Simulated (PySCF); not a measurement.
Method: PBE-D3(BJ)/def2-TZVP // r2SCAN-D4/def2-SVP in PySCF. All species are isolated molecules in the gas phase. 

Reference species: [Hf(CH3)4] (neutral, multiplicity 1).

```yaml
coordination_number: 4
LUMO: -1.38 eV
```

Changed species: [Hf(Br)4] (4 of 4 CH3 replaced by Br; the reference has 0 of 4 CH3 replaced by Br).

Task: Predict the effect on the coordination number and LUMO.

Result: the coordination number stays essentially unchanged; the LUMO falls by 1.79 eV, to -3.17 eV.
